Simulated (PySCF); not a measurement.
H₆Al₂O₄, singlet, at the geometry of the source list.

PySCF was given this input:
```python
from pyscf import gto, scf
from pyscf.prop import polarizability

mol = gto.M(
    atom='''
Al    1.26790000   -0.09350000   -0.02420000
Al   -1.27290000    0.09270000    0.03640000
H    -0.07830000    1.23850000    0.03930000
O     2.02770000    0.00210000    1.42150000
H     2.40600000    0.08250000    2.28360000
O     1.93580000    0.00740000   -1.51500000
H     2.21090000    0.01280000   -2.41720000
H     0.07380000   -1.23660000    0.00420000
O    -1.97650000   -0.04710000    1.50640000
H    -2.26040000   -0.11350000    2.40470000
O    -2.00330000    0.03360000   -1.42700000
H    -2.33090000    0.02100000   -2.31280000
''',
    basis='6-31g',
    verbose=4,
)

mf = scf.RHF(mol)
mf.kernel()
alpha = mf.Polarizability().polarizability()[2, 2]
print('alpha_zz =', alpha)
```

What does this run give for the HOMO-LUMO gap, HOMO energy, Mulliken (on the basis functions themselves) charges in atom order, nuclear repulsion energy?


HOMO-LUMO gap: 15.04 eV
HOMO energy: -11.66 eV
Mulliken (on the basis functions themselves) charges in atom order: Al1 1.77, Al2 1.77, H3 -0.41, O4 -1.14, H5 0.46, O6 -1.14, H7 0.46, H8 -0.41, O9 -1.14, H10 0.46, O11 -1.14, H12 0.46
nuclear repulsion energy: 361.2042 Eh
